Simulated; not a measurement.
Consider the redistribution: `[NH]=[V]([NH2])([OH])[F]` + `CC[SiH2]O` → `[NH]=[V]([NH2])([OH])[OH]` + `CC[SiH2]F`.

Gas-phase electronic energies from the program, PBE0-D4/def2-TZVP geometries. CBS: MP2 limit from def2 TZ/QZ plus the TZ coupled-cluster correction, frozen cores. This one scheme is used for every species. For V outer-core shells are correlated without core-valence functions, which leaves a few kJ/mol of doubt a bond. Scalar relativity is left out up to krypton. One conformer a species, not always the lowest.

| species | MP2/def2-SVP energy (Eh) |
| --- | --- |
| `[NH]=[V]([NH2])([OH])[F]` | -1229.24802 |
| `CC[SiH2]O` | -444.60669 |
| `[NH]=[V]([NH2])([OH])[OH]` | -1205.26194 |
| `CC[SiH2]F` | -468.59419 |

Work out ΔE.

ΔE = (-1205.26194) + (-468.59419) − (-1229.24802) − (-444.60669) = -0.00142 Eh = -3.7 kJ/mol. CCSD(T)/CBS gives -13.7 kJ/mol.

Largest T1 diagnostic among the species: 0.030, so the coupled-cluster value is less sure than usual.

Leaving LDA and LC-ωPBE aside and taking each functional with its dispersion term where it has one, the values, not all of them listed here, spread over 6.3 kJ/mol, from B2PLYP to revPBE-D4. At CCSD(T), def2-SVP lies +10.3 kJ/mol from the extrapolated value and def2-TZVPP +3.8 kJ/mol. In def2-TZVPP, CCSD(T) changes the Hartree–Fock value by −3.4 kJ/mol (the triples alone add −1.8 kJ/mol) and MP2 changes it by −5.7 kJ/mol.

Wall-clock times of runs on species here (9 to 12 atoms): revPBE-D4/def2-TZVPP single point (4 runs), 1 to 2.8 s each on 2 to 4 threads; CCSD(T)/def2-TZVPP single point (4 runs), 7.5 s to 6.1 min each on 2 to 4 threads, plus one NVIDIA H100 GPU for one of the runs. They ran on various AMD EPYC, Arm Neoverse and Intel Xeon processors (where recorded). Some hosts and some GPUs were shared, and the program was a development build.
